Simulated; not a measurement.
K2+, 17 electrons, occupied as [Ne] 3s2 3p3 4p2 (not the ground configuration). Method: scalar-relativistic Kohn-Sham, PBE, spin-polarised, spherical densities, finite nucleus; open shells are filled with parallel spins first; Fermi nuclear charge, rms radius 3.4349 fm; computed with a radial shooting solver on a logarithmic mesh with Libxc functionals.

Radial electron density D(r) = 4 pi r^2 rho(r):

```
   r/bohr * D(r) (the largest magnitude, 22.7, reaches the edge; | marks zero)
 0.008645 |       *
 0.009826 |         *
  0.01126 |           *
  0.01279 |             *
  0.01466 |                 *
  0.01666 |                    *
  0.01909 |                        *
  0.02169 |                            *
  0.02485 |                                 *
  0.02825 |                                      *
  0.03211 |                                          *
  0.03678 |                                              *
  0.04181 |                                                  *
   0.0479 |                                                    *
  0.05444 |                                                     *
  0.06237 |                                                    *
  0.07088 |                                                  *
  0.08121 |                                               *
   0.0923 |                                           *
   0.1049 |                                        *
   0.1202 |                                     *
   0.1366 |                                     *
   0.1565 |                                       *
   0.1779 |                                           *
   0.2038 |                                                *
   0.2316 |                                                    *
   0.2653 |                                                      *
   0.3016 |                                                     *
   0.3428 |                                                *
   0.3927 |                                        *
   0.4463 |                               *
   0.5113 |                      *
   0.5812 |               *
   0.6658 |            *
   0.7567 |           *
    0.867 |           *
   0.9854 |            *
     1.12 |            *
    1.283 |          *
    1.458 |       *
    1.671 |    *
    1.899 |  *
    2.176 | *
    2.473 | *
    2.833 | *
     3.22 | *
    3.659 | *
    4.192 |*
    4.765 |*
    5.459 *
    6.205 *
    7.108 *
    8.079 *
    9.256 *
```

D(r) has 4 maxima, at r = 0.0553, 0.272, 1.01, 2.90 bohr, and minima at 0.131, 0.751, 2.47 bohr, inside which lie 2.16, 10.42, 15.31 electrons.

Time and hardware: the calculation behind this took 0.2 s (wall time) on one thread (processor not recorded).
